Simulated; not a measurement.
Input:
A basis named .json is the Basis Set Exchange file of that set.

Input:
```yaml
crystal:
  periodic: [false, false, false]
  atoms:
    - {symbol: Ge, position_ang: [-0.00000000, -0.00000000, -1.13240811]}
    - {symbol: Ge, position_ang: [0.00000000, 0.00000000, 1.05062557]}
    - {symbol: H, position_ang: [0.00000000, 0.00000000, 2.61704156]}
basis:
  gaussian:
    orbitals: def2-TZVPP
    fitting: {mean_field: def2-universal-jkfit, correlation: def2-TZVPP-RIFIT.json}
total_charge: -1
magnetization: {spin_polarized: false}
correlation: {method: mp2, electrons: outside_noble_gas}
```

**Question.** Which total energy does the run end on?

**Answer.** -4151.50312 Eh (RI-MP2/def2-TZVPP). The basis has 110 functions.
